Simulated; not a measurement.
Polarisabilities and homonuclear dispersion coefficients (atomic units). Calculated with a radial shooting solver on a logarithmic mesh with Libxc functionals: scalar-relativistic Kohn-Sham, LDA (Slater exchange, Perdew-Wang correlation), spin-unpolarised, spherical densities, finite nucleus; Fermi nuclear charge, rms radius of each element as measured or else 0.836 A^(1/3) + 0.57 fm. Response by self-consistent Sternheimer equations with the Hartree and adiabatic LDA kernel, the relativistic mass of each level held fixed and spin-orbit coupling left out. For heavy and open-shell atoms this level of theory can miss by tens of per cent. "Uncoupled" leaves out the induced potential. Quadrupole and octupole values are given only where no p, d or f shell is open.

species	configuration	alpha1 (bohr^3)	alpha1, uncoupled	alpha2 (bohr^5)	alpha3 (bohr^7)	C6	C8	recommended alpha1
N	[He] 2s2 2p3	9.041	11.33	-	-	31.82	-	7.4 +/- 0.2
N+	[He] 2s2 2p2	3.834	5.650	-	-	8.476	-	-
Pu	[Rn] 5f6 7s2	138.8	370.3	-	-	-	-	132 +/- 20
Cd2+	[Kr] 4d10	5.674	8.680	22.87	106.9	29.04	455.0	-
Ar+	[Ne] 3s2 3p5	7.103	11.10	-	-	32.14	-	-

Recommended values: Schwerdtfeger and Nagle, table of static dipole polarisabilities (2023 update), measured or computed.

Beside tabulated values, note that spin-unpolarised runs miss the spin-polarisation part of the exchange energy of open shells.

Cost: 5 timed runs behind this needed 0.17 to 3.6 s of wall time each (median 0.58 s), on one thread (processor not recorded).
